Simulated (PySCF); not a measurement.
## Shieldings and the share of exact exchange

Molecule: SMILES CC[C](=O)[GeH3], C₃H₈GeO.

Bonds (- single, = double, # triple, : aromatic): C1-C2 1.523 Å, C2-C3 1.511 Å, C3=O4 1.205 Å, C3-Ge5 2.018 Å. C1 carries H6, H7, H8; C2 carries H9, H10; Ge5 carries H11, H12, H13.

GIAO shieldings (ppm, equivalent atoms averaged) in PySCF 2.14.0 with density-fitted response routines on the PBE0-D3(BJ)/def2-SVP geometry, basis pcSseg-1, gas phase, non-relativistic:

```csv
functional,exact exchange (%),σ(C2),σ(Ge5)
BLYP,0,122.7,1557.9
BP86,0,127.9,1573.3
PBE,0,128.1,1580.3
B3LYP,20,128.3,1593.4
mPW1PW91,25,133.8,1614.0
BHandHLYP,50,135.6,1649.0
HF,100,146.7,1741.9
```

**Question.** Fit each shielding as a line in the percentage of exact exchange.

**Answer.** σ(C2) = 126.2 + 0.20 x (rms 2.1 ppm); σ(Ge5) = 1568.2 + 1.71 x (rms 7.5 ppm). The functionals also differ in their semilocal parts, which the line can't hold; Hartree–Fock has no correlation at all.

**Question.** What does the line predict for PBE0 (25 %), and what does the run give?

**Answer.** σ(C2): 131.2 predicted, 134.6 computed; σ(Ge5): 1611.0 predicted, 1623.0 computed ppm.

Run times: 8 timed runs behind this (inputs of 13 atoms) needed 7.1 to 21 s of wall time each (median 15 s), on one thread of Arm Neoverse V1. For example: HF/pcSseg-1 NMR shielding, 7.1 s; mPW1PW91/pcSseg-1 NMR shielding, 15 s; BP86/pcSseg-1 NMR shielding, 21 s; PBE/pcSseg-1 NMR shielding, 21 s. This isn't a like-for-like benchmark. The hosts were shared, so the times are rough.
